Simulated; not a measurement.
```yaml
crystal:
  periodic: [false, false, false]
  atoms:
    - {symbol: Co, position_ang: [0.000446, 0.004916, -0.644311]}
    - {symbol: Ge, position_ang: [-0.000561, -0.013011, 1.769111]}
    - {symbol: H, position_ang: [0.740374, 1.224749, 2.301727]}
    - {symbol: H, position_ang: [0.703899, -1.279717, 2.282857]}
    - {symbol: H, position_ang: [-1.446766, 0.004224, 2.291547]}
    - {symbol: C, position_ang: [0.001228, 0.019219, -2.418161]}
    - {symbol: O, position_ang: [0.001560, 0.028643, -3.564310]}
    - {symbol: C, position_ang: [1.760291, -0.019749, -0.407941]}
    - {symbol: O, position_ang: [2.900772, -0.036101, -0.263154]}
    - {symbol: C, position_ang: [-0.861192, 1.537814, -0.396897]}
    - {symbol: O, position_ang: [-1.420116, 2.531000, -0.244887]}
    - {symbol: C, position_ang: [-0.898707, -1.510074, -0.420919]}
    - {symbol: O, position_ang: [-1.481227, -2.491914, -0.284651]}
basis:
  gaussian: {orbitals: def2-mTZVPP, point_charges: [{charge: 1.00, position_ang: [6.044, 0.921, 0.231]}]}
hamiltonian: {xc: {name: HF}}
output: {forces: true}
```

```sh
$ dft run in.yaml --threads 4 --pin off --events-out ev --progress --plain --max-ram 4787MiB
```

Output, abridged:

```
Functional definition: HF
2407 factors; integrals over basis functions are off by at most 1.2e-3 eV
mean field evaluation 1: about -106359.5699 eV, gradient 1.2e2 eV
mean field evaluation 2: about -106359.5793 eV, gradient 1.2e2 eV
mean field evaluation 4: about -106376.0758 eV, gradient 4.8e1 eV
mean field evaluation 8: about -106380.6080 eV, gradient 1.8e0 eV
mean field evaluation 16: about -106380.6503 eV, gradient 1.8e-5 eV
mean field -106380.65031607 eV, -3909.4167917208 hartree, gradient 1.8e-5 eV, S^2 0.000000; 0 other end points of the search recorded, 0 dependent functions left out
reference -106380.65031607 eV, -3909.4167917208 hartree; 59, 59 occupied and 197, 197 virtual orbitals, 2407 factors
Total energy: -106380.65031607 eV, -3909.4167917208 hartree
Atom 0 at     0.000446     0.004916    -0.644311 Å, force     0.869475     0.036453     1.441527 eV/Å
Atom 1 at    -0.000561    -0.013011     1.769111 Å, force    -0.067517    -0.050212     0.739101 eV/Å
Atom 2 at     0.740374     1.224749     2.301727 Å, force     0.038802    -0.013796     0.242684 eV/Å
Atom 3 at     0.703899    -1.279717     2.282857 Å, force     0.024114     0.046250     0.234504 eV/Å
Atom 4 at    -1.446766     0.004224     2.291547 Å, force     0.126302     0.007538     0.156627 eV/Å
Atom 5 at     0.001228     0.019219    -2.418161 Å, force    -0.154885     0.047599    -8.089593 eV/Å
Atom 6 at     0.001560     0.028643    -3.564310 Å, force     0.054186    -0.038824     5.528783 eV/Å
Atom 7 at     1.760291    -0.019749    -0.407941 Å, force     4.633627    -0.109577     0.063172 eV/Å
Atom 8 at     2.900772    -0.036101    -0.263154 Å, force    -2.962949     0.164695    -0.133728 eV/Å
Atom 9 at    -0.861192     1.537814    -0.396897 Å, force    -3.676095     6.393640     0.414799 eV/Å
Atom 10 at    -1.420116     2.531000    -0.244887 Å, force     2.530080    -4.463736    -0.490652 eV/Å
Atom 11 at    -0.898707    -1.510074    -0.420919 Å, force    -3.871286    -6.430112     0.332205 eV/Å
Atom 12 at    -1.481227    -2.491914    -0.284651 Å, force     2.671435     4.489566    -0.432988 eV/Å
Dipole moment:    -0.496569    -0.050252    -0.536627 e Å
```

Run time 11 s (4 threads of AMD EPYC 7R43 on a shared host), peak host memory 1.1 GiB.
